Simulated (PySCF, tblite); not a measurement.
Isomers of C5H2N2, one GFN2-xTB conformer each. Single-point energies are computed at PBE0/pcSseg-1 (PySCF, gas phase, no added dispersion term), electronic only.

Task: Rank them by PBE0/pcSseg-1 energy, lowest first (kcal/mol).
A. `C=C=C(C#N)C#N`
B. `N#CC1=C(C#N)C1`

Result: A (0.0), B (11.8).

As drawn, the lower has cumulated double bonds, which the higher lacks; the higher has a three-membered ring, which the lower lacks. GFN2-xTB itself gives, in the same order: 0.0, 10.0. Both levels put the same isomer lowest.

Task: Which frontier levels, dipoles and rotational constants go with these structures?

Result: 
| SMILES | HOMO (eV, PBE0/pcSseg-1) | LUMO (eV) | dipole (D) | A, B, C (MHz) |
| --- | --- | --- | --- | --- |
| C=C=C(C#N)C#N | -8.76 | -2.58 | 5.51 | 2988, 2673, 1424 |
| N#CC1=C(C#N)C1 | -8.54 | -3.43 | 3.28 | 6811, 1558, 1279 |

Task: What happens when harmonic zero-point energies from GFN2-xTB frequencies are added?

Result: 
```json
{"SMILES": "C=C=C(C#N)C#N", "ZPE (kcal/mol)": "32.7", "electronic (kcal/mol)": "0.0", "with ZPE (kcal/mol)": "0.0"}
{"SMILES": "N#CC1=C(C#N)C1", "ZPE (kcal/mol)": "33.7", "electronic (kcal/mol)": "11.8", "with ZPE (kcal/mol)": "12.8"}
```

The zero-point energies span 1.0 kcal/mol. The order is unchanged.

Wall time of the runs with 9 atoms in the input, where recorded: PBE0/pcSseg-1 NMR shielding in PySCF (2 runs), 19 s each. They ran on one thread of Arm Neoverse N1 (where recorded). Each time covers all that its run computed. Some hosts were shared with other jobs.
